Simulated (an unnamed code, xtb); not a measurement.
## Relative energy of two isomers of C5H7BF2S

Structure X: `FB(F)[C@@H]1CCC(=S)C1`, a singlet. Structure Y: `C[C@@H]1CC=C(B(F)F)S1`, a singlet. Both are isolated molecules in the gas phase, relaxed with B3LYP-D3(BJ)/def2-SVP; the shapes shown needn't be the lowest conformers.

X (Å):

```xyz
16

C    -0.9560   -0.1255   -0.9353
C     0.2207   -1.0281   -0.4685
C     0.9292   -1.4012   -1.7791
C     0.7305   -0.2127   -2.6993
C    -0.2990    0.7029   -2.0628
B    -1.5556    0.7268    0.2308
F    -2.7656    0.5199    0.7271
F    -0.8473    1.6957    0.7955
S     1.4817    0.0421   -4.1178
H    -1.7391   -0.7704   -1.3685
H    -0.1145   -1.9026    0.1081
H     0.9032   -0.4479    0.1752
H     1.9916   -1.6662   -1.6785
H     0.4326   -2.2690   -2.2512
H    -0.9972    1.1130   -2.8065
H     0.2494    1.5635   -1.6366
```

Y (Å):

| atom | x (Å) | y (Å) | z (Å) |
| --- | --- | --- | --- |
| C | -0.8377 | -2.1675 | -0.4619 |
| C | -0.4304 | -1.2921 | 0.7192 |
| C | -0.6778 | 0.2090 | 0.4665 |
| C | 0.5807 | 0.7760 | -0.1293 |
| C | 1.7023 | 0.0634 | 0.1134 |
| B | 3.1220 | 0.4913 | -0.3219 |
| F | 4.1956 | -0.2146 | -0.0077 |
| F | 3.3127 | 1.5965 | -1.0291 |
| S | 1.4041 | -1.4363 | 1.0247 |
| H | -1.9256 | -2.0967 | -0.6335 |
| H | -0.5848 | -3.2225 | -0.2817 |
| H | -0.3226 | -1.8451 | -1.3803 |
| H | -0.9333 | -1.6279 | 1.6372 |
| H | -1.5615 | 0.3597 | -0.1762 |
| H | -0.8858 | 0.7373 | 1.4173 |
| H | 0.5956 | 1.7257 | -0.6696 |

**Question.** Estimate which is lower in electronic energy at CCSD(T)/def2-SVP + ΔMP2/def2-TZVPP, and by roughly how much.

**Answer.** The CCSD(T)/def2-SVP + ΔMP2/def2-TZVPP calculation puts structure Y lower, by 4.7 kcal/mol.

Level by level:

| level | geometry | E(Y) − E(X) (kcal/mol) | departure from the last row (kcal/mol) | job, with rough time for the two |
| --- | --- | --- | --- | --- |
| GFN2-xTB | GFN2-xTB | +2.3 | +7.0 | optimisation |
| HF/STO-3G | GFN2-xTB | −9.5 | −4.8 | single point, 1.3 s |
| r2SCAN-D4/def2-SVP | GFN2-xTB | −2.9 | +1.8 | single point, 7.2 s |
| B3LYP-D3(BJ)/def2-SVP | B3LYP-D3(BJ)/def2-SVP | −3.4 | +1.3 | optimisation, 2.7 min |
| HF/def2-SVP | B3LYP-D3(BJ)/def2-SVP | −1.4 | +3.2 | part of the CCSD(T) run |
| MP2/def2-SVP | B3LYP-D3(BJ)/def2-SVP | −1.3 | +3.4 | part of the CCSD(T) run |
| CCSD(T)/def2-SVP | B3LYP-D3(BJ)/def2-SVP | −1.4 | +3.3 | single point |
| CCSD(T)/def2-SVP + ΔMP2/def2-TZVPP | B3LYP-D3(BJ)/def2-SVP | −4.7 |  | single point, 5.2 min |

As drawn, Y has 1 C=C, 2 C–S in place of 2 C–C, 1 C=S.

GFN2-xTB puts the two in the other order. The largest departure from CCSD(T)/def2-SVP + ΔMP2/def2-TZVPP is that of GFN2-xTB, 7.0 kcal/mol. The last row adds to CCSD(T) the change of the MP2 difference between the two basis sets, here −3.3 kcal/mol, a large step that makes the value less sure.

With thermal terms from frequencies at re-optimised GFN2-xTB minima (ideal gas, soft modes damped towards free rotors, one conformer each, 298.15 K, 1 atm): on the last row, ΔE + ΔZPE = −5.5, ΔH = −5.3, ΔG = −5.4 kcal/mol.

The correlated steps freeze 13 core orbitals. Run with the unnamed code, xtb 6.7.1; the last row on 2 threads of Intel(R) Xeon(R) Processor @ 2.70GHz on a shared host.
